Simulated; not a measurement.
All-electron atom: Og I in [Rn] 5f14 6d10 7s2 7p6 (a chosen configuration; the ground configuration is not known). All-electron calculation, scalar-relativistic Kohn-Sham, PW91, spin-unpolarised, spherical densities, point nucleus. Program: a radial shooting solver on a logarithmic mesh with Libxc functionals.

Radial electron density D(r) = 4 pi r^2 rho(r):

r (bohr)   D(r) (e/bohr)
0.0004264          50.38
0.0005003          58.14
0.0005825          66.41
0.0006835          76.11
0.0008021          86.83
0.0009413          98.54
0.001096           110.5
0.001286           123.7
0.001509           137.4
0.001757           150.5
0.002062           163.7
0.002419           175.7
0.002839           185.7
0.003305           192.7
0.003879           196.5
0.004552           196.2
0.005299           191.9
0.006219           183.8
0.007298           173.5
0.008564           163.4
0.00997            157.0
0.0117             157.1
0.01373            166.5
0.01598            184.4
0.01876            209.7
0.02201            234.7
0.02583            250.7
0.03007            251.1
0.03529            235.7
0.04141            213.1
0.04821            199.1
0.05657            204.3
0.06639            227.8
0.07791            250.1
0.0907             249.0
0.1064             220.1
0.1249             186.0
0.1454             175.8
0.1706             190.5
0.2002             199.9
0.235              175.2
0.2736             129.7
0.321              93.12
0.3767             85.07
0.4386             88.60
0.5147             82.68
0.604              65.18
0.7088             47.47
0.8251             36.25
0.9683             28.47
1.136              21.75
1.323              15.87
1.552              10.98
1.822              7.645
2.138              5.433
2.489              3.880
2.921              2.548
3.427              1.487
3.99              0.7713
4.682             0.3240
5.495             0.1136
6.448            0.03290
7.507           0.007649
8.809           0.001141

D(r) has 5 maxima, at r = 0.00414, 0.0280, 0.0837, 0.195, 0.446 bohr, and minima at 0.0108, 0.0502, 0.142, 0.368 bohr, inside which lie 1.75, 10.31, 30.19, 62.97 electrons.

Timing: the calculation behind this took 0.23 s (wall time) on one thread (processor not recorded).
